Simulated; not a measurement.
Calculated with an electronic-structure code (gas phase, PBE0-D4/def2-TZVP geometries, no zero-point term in ΔE). CCSD(T)/CBS is the MP2 limit (def2-TZVPP, def2-QZVPP) plus CCSD(T) − MP2 in def2-TZVPP, frozen cores. This one scheme is used for every species. Functionals use def2-TZVPP. B3LYP here is the variant with VWN-RPA as its local correlation; programs differ in this. HSE06 is defined as in plane-wave codes. One conformer a species, not always the lowest.

`CC[Si](F)(F)Cl` + NH₃ → `N[Si](F)(F)Cl` + `CC`  (ligand exchange at the Si–C bond)

`CC[Si](F)(F)Cl`:

```xyz
11

C     0.192    1.044    1.004
C     0.610   -0.226    0.262
Si   -0.582   -0.741   -1.041
F    -0.766    0.400   -2.124
F    -2.018   -1.002   -0.426
Cl   -0.002   -2.429   -2.008
H    -0.771    0.915    1.504
H     0.928    1.309    1.766
H     0.100    1.892    0.323
H     0.723   -1.066    0.956
H     1.586   -0.096   -0.217
```

NH₃:

```xyz
4

N    -0.118    0.106    0.233
H     0.112    0.832   -0.434
H     0.739   -0.391    0.440
H    -0.733   -0.546   -0.238
```

`N[Si](F)(F)Cl`:

Z-matrix (Å, degrees):
```
Si
F 1 1.577
F 1 1.577 2 109.7
N 1 1.677 2 108.7 3 118.8
Cl 1 2.030 2 106.4 3 -114.7
H 4 1.006 1 121.1 2 -164.0
H 4 1.006 1 121.1 2 44.2
```

`CC`:

Cartesian coordinates in Å:
```
C 0.735 -0.111 -0.156
C -0.735 0.111 0.156
H 1.036 0.424 -1.060
H 1.373 0.237 0.660
H 0.953 -1.170 -0.313
H -1.036 -0.424 1.059
H -1.373 -0.237 -0.660
H -0.953 1.170 0.314
```

| level | ΔE (kJ/mol) | difference from CCSD(T)/CBS |
| --- | --- | --- |
| LDA (SPW92) | -60.8 | 1.6 |
| PBE-D4 | -55.2 | 7.2 |
| revPBE-D4 | -54.5 | 7.9 |
| BLYP-D4 | -59.7 | 2.7 |
| r2SCAN-D4 | -64.0 | -1.6 |
| B97M-V | -65.2 | -2.8 |
| PBE0-D4 | -59.8 | 2.6 |
| B3LYP-D4 | -63.7 | -1.3 |
| r2SCANh-D4 | -65.0 | -2.6 |
| HSE06-D4 | -59.9 | 2.5 |
| BHLYP-D4 | -69.0 | -6.6 |
| CAM-B3LYP-D4 | -67.3 | -4.9 |
| ωB97X-V | -62.6 | -0.2 |
| ωB97M-V | -62.5 | -0.1 |
| B2PLYP | -67.6 | -5.2 |
| PBE-QIDH | -65.1 | -2.7 |
| PBE | -58.5 | 3.9 |
| revPBE | -58.5 | 3.9 |
| BLYP | -65.7 | -3.3 |
| r2SCAN | -65.2 | -2.8 |
| PBE0 | -62.9 | -0.5 |
| B3LYP | -68.9 | -6.5 |
| r2SCANh | -66.2 | -3.8 |
| r2SCAN0 | -67.7 | -5.3 |
| HSE06 | -62.9 | -0.5 |
| BHLYP | -73.9 | -11.5 |
| LC-ωPBE | -65.2 | -2.8 |
| RPA@PBE/def2-TZVPP | -60.0 | 2.4 |
| HF/def2-SVP | -76.7 | -14.3 |
| MP2/def2-SVP | -64.4 | -2.0 |
| CCSD/def2-SVP | -64.6 | -2.2 |
| CCSD(T)/def2-SVP | -62.4 | 0.0 |
| HF/def2-TZVPP | -80.4 | -18.0 |
| MP2/def2-TZVPP | -63.5 | -1.1 |
| SCS-MP2/def2-TZVPP | -65.9 | -3.5 |
| CCSD/def2-TZVPP | -65.2 | -2.8 |
| CCSD(T)/def2-TZVPP | -62.6 | -0.2 |
| MP2/def2-QZVPP | -63.6 | -1.2 |
| MP2/CBS(def2) | -63.2 | -0.8 |
| CCSD/CBS(def2) | -65.0 | -2.6 |
| CCSD(T)/CBS | -62.4 | 0 |

Largest T1 diagnostic among the species: 0.010.

The D4 term adds +5.2 kJ/mol with B3LYP and +3.2 kJ/mol with PBE0; it sums over pairs of atoms, weighted by their polarisabilities, and B3LYP, whose exchange is more repulsive, gets the larger term. From PBE to PBE0 (25 % exact exchange), in def2-TZVPP and without D4, ΔE moves by −4.4 kJ/mol. In def2-TZVPP, CCSD(T) changes the Hartree–Fock value by +17.9 kJ/mol (the triples alone add +2.6 kJ/mol) and MP2 changes it by +17.0 kJ/mol.

CCSD(T)/CBS has its own doubt, a few kJ/mol and more with outer-core shells, so smaller differences from it don't rank the levels.

Wall-clock times of runs on species here (4 to 11 atoms): BLYP-D4/def2-TZVPP single point (4 runs), 0.46 to 3.5 s each on 2 to 4 threads; BHLYP-D4/def2-TZVPP single point (4 runs), 0.65 to 74 s each on 2 to 4 threads; B3LYP-D4/def2-TZVPP single point (4 runs), 0.83 to 8 s each on 2 to 4 threads; wB97X-V/def2-TZVPP single point (4 runs), 1.9 to 51 s each on 2 to 4 threads; CCSD(T)/def2-TZVPP single point (4 runs), 1.6 s to 6.2 min each on 2 to 4 threads, plus one NVIDIA H100 GPU for one of the runs; CCSD(T)/def2-QZVPP single point (3 runs), 10 s to 4.8 min each on 2 threads, plus one NVIDIA H100 GPU for one of the runs. They ran on AMD EPYC 7R13 or Arm Neoverse V1 (where recorded). Some hosts and some GPUs were shared with other jobs. The program was a development build.
